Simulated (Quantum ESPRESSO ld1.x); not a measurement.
Fm LXV, 36 electrons, occupied as [Kr] (the NIST ground configuration). Method: Dirac Kohn-Sham, PBEsol, spin-unpolarised, spherical densities, point nucleus; computed with ld1.x of Quantum ESPRESSO 7.5.

Unscreened Slater integrals over Kohn-Sham orbitals (cm^-1). Large and small components are both included.

F0(4p3/2,4p3/2): 708690
F2(4p3/2,4p3/2): 363340
F0(4p3/2,4p1/2): 743650
G2(4p3/2,4p1/2): 349760
F0(4p3/2,4s1/2): 736590
G1(4p3/2,4s1/2): 472630
F0(4p3/2,3d5/2): 897090
F2(4p3/2,3d5/2): 264800
G1(4p3/2,3d5/2): 83831
G3(4p3/2,3d5/2): 85914
F0(4p3/2,3d3/2): 905370
F2(4p3/2,3d3/2): 257520
G1(4p3/2,3d3/2): 83499
G3(4p3/2,3d3/2): 83384
F0(4p1/2,4p1/2): 788080
F0(4p1/2,4s1/2): 778570
G1(4p1/2,4s1/2): 509360
F0(4p1/2,3d5/2): 976160
G3(4p1/2,3d5/2): 102120
F0(4p1/2,3d3/2): 986050
G1(4p1/2,3d3/2): 100010
F0(4s1/2,4s1/2): 770340
F0(4s1/2,3d5/2): 955320
G2(4s1/2,3d5/2): 97091
F0(4s1/2,3d3/2): 964140
G2(4s1/2,3d3/2): 94354
F0(3d5/2,3d5/2): 1603600
F2(3d5/2,3d5/2): 825870
F4(3d5/2,3d5/2): 533460
F0(3d5/2,3d3/2): 1639100
F2(3d5/2,3d3/2): 836080
G2(3d5/2,3d3/2): 805610
G4(3d5/2,3d3/2): 519920
F0(3d3/2,3d3/2): 1678100
F2(3d3/2,3d3/2): 850420

Timing: the calculation behind this took 0.66 s on one thread (processor not recorded).
